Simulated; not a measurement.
One change: `C[N](C)[Sc]([F])[O][SiH3]` becomes `[F][Sc]([Cl])[O][SiH3]`.

PBE0-D4/def2-TZVP geometries, multiplicity 1. Each molecule was computed in one conformer, which needn't be the lowest.

Scalar relativity is left out up to krypton.

| property | `C[N](C)[Sc]([F])[O][SiH3]` |
| --- | --- |
| HOMO energy (PBE/def2-TZVPP) / eV | -5.29 |
| HOMO–LUMO gap (PBE/def2-TZVPP) / eV | 2.63 |
| LUMO energy (PBE0/def2-TZVPP) / eV | -1.78 |
| HOMO energy (ωB97M-V/def2-TZVPP) / eV | -8.74 |
| HOMO energy (PBE0/def2-TZVPP) / eV | -6.48 |
| LUMO energy (PBE/def2-TZVPP) / eV | -2.65 |

Q: What does the change do to each property? (Best estimate.)

A: The calculation gave: 
```
                             property  `[F][Sc]([Cl])[O][SiH3]`  shift
    HOMO energy (PBE/def2-TZVPP) / eV                     -7.51  -2.22
  HOMO–LUMO gap (PBE/def2-TZVPP) / eV                      3.96   1.33
   LUMO energy (PBE0/def2-TZVPP) / eV                     -2.62  -0.84
HOMO energy (ωB97M-V/def2-TZVPP) / eV                    -11.21  -2.47
   HOMO energy (PBE0/def2-TZVPP) / eV                     -8.93  -2.45
    LUMO energy (PBE/def2-TZVPP) / eV                     -3.56  -0.91
```

With PBE0 the HOMO falls by 2.45 eV and the LUMO falls by 0.84 eV, so the gap widens by about 1.61 eV. PBE moves the HOMO by -2.22 eV and ωB97M-V by -2.47 eV.

Wall-clock times of runs on species here (8 to 16 atoms): PBE0-D4/def2-TZVPP single point (2 runs), 5.5 s each on 2 threads, plus one NVIDIA H100 GPU for one of the runs; PBE0-D4/def2-TZVP vibrational analysis (2 runs), 54 s to 3.4 min each on one NVIDIA H100 GPU, with 2 threads. The processor was AMD EPYC 7R13. The hosts and some GPUs were shared, so the times are rough. The program was a development build.
